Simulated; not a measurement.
Results of a calculation; reference values are marked as such.
Species: F IV. Configuration: [He] 2s2 2p2 (the NIST ground configuration).

Level of theory: Dirac Kohn-Sham, PBE, spin-unpolarised, spherical densities, finite nucleus; open shells are shared between the two j in proportion to 2j + 1; Fermi nuclear charge, rms radius 2.8976 fm (a radial shooting solver on a logarithmic mesh with Libxc functionals).

Energy parts (hartree):
part                      energy
total                  -95.39280
kinetic                 95.42281
electron-nucleus      -213.64835
Hartree                 31.21101
exchange-correlation    -8.37827

Orbitals (lengths in bohr, moments of r in powers of bohr; r(max) is where P^2 peaks):
\begin{tabular}{lrrrrr}
orbital & occ. & eigenvalue (hartree) & r(max) & <r^2> & small-component weight \\ \hline
1s1/2 & 2 & -27.24364 & 0.1143 & 0.04181 & 9.91e-04 \\
2s1/2 & 2 & -3.35174 & 0.7171 & 0.9101 & 1.45e-04 \\
2p1/2 & 0.666667 & -2.67629 & 0.6237 & 0.8485 & 1.32e-04 \\
2p3/2 & 1.33333 & -2.67258 & 0.6246 & 0.8506 & 1.32e-04 \\
\end{tabular}

The highest occupied level is 2p3/2 at -72.724 eV. Summed over all electrons, <r^2> = 3.604 bohr^2, which gives a Langevin (diamagnetic) susceptibility term of -2.85 x 10^-6 cm^3/mol.

Cost: the run behind this took 0.06 s on one thread (processor not recorded).
